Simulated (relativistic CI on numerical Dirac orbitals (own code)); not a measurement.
# Ra⁸⁵⁺: sensitivity of the levels to the model

Base calculation: Dirac-Coulomb-Breit CI, orbitals from a KLI potential per configuration, QED by a radiative potential, unscaled Slater integrals.

Configurations in the expansion (outside the closed core 1s2): 2s, 2p, 3s, 3p, 3d, 4s, 4p, 4d, 4f, 5s, 5p, 5d, 5f, 5g. Levels of other configurations are missing.

The lowest level and the first level of each name with at least 55 % of one term (blank where a level has no safe partner in the second run):

| Level | Base (eV) | Shift (eV) |
| --- | --- | --- |
| 2s ²S1/2 | 0.0 | 0.0 |
| 2p ²P°1/2 | 263.3 | -98.7 |
| 2p ²P°3/2 | 3634.8 | -3470.1 |
| 3s ²S1/2 | 16820.6 | -2675.2 |
| 3p ²P°1/2 | 16889.5 | -2698.0 |
| 3p ²P°3/2 | 17897.1 | -3705.5 |
| 3d ²D3/2 | 17908.6 | -3697.2 |
| 3d ²D5/2 | 18171.6 | -3960.3 |
| 4s ²S1/2 | 22530.8 | -3454.7 |
| 4p ²P°1/2 | 22558.2 | -3463.0 |
| 4p ²P°3/2 | 22978.9 | -3883.7 |
| 4d ²D3/2 | 22983.9 | -3880.5 |
| 4f ²F°5/2 | 23095.8 | -3991.9 |
| 4d ²D5/2 | 23095.8 | -3992.4 |
| 4f ²F°7/2 | 23149.2 | -4045.3 |
| 5s ²S1/2 | 25106.3 | -3752.4 |
| 5p ²P°1/2 | 25119.8 | -3756.3 |
| 5p ²P°3/2 | 25332.9 | -3969.3 |
| 5d ²D3/2 | 25335.5 | -3967.8 |
| 5d ²D5/2 | 25392.9 | -4025.1 |
| 5f ²F°5/2 | 25392.9 | -4024.9 |
| 5g ²G7/2 | 25420.3 | -4052.3 |

At this charge energies of transitions that change n are usually good to better than 1 %, and those within a shell (Δn = 0) to a few per cent.

(1) One thing was changed in a second run, which moved the levels as shown. Which?
A. QED terms removed
B. Breit term removed
C. configuration mixing switched off
D. non-relativistic limit

## Answers

(1) D. Non-relativistic limit. Without relativity the fine structure collapses and s electrons lose their extra binding.

Time and hardware: of two timed runs behind this, the shorter took 0.19 s of wall time and the longer 0.71 s, on one thread (processor not recorded).
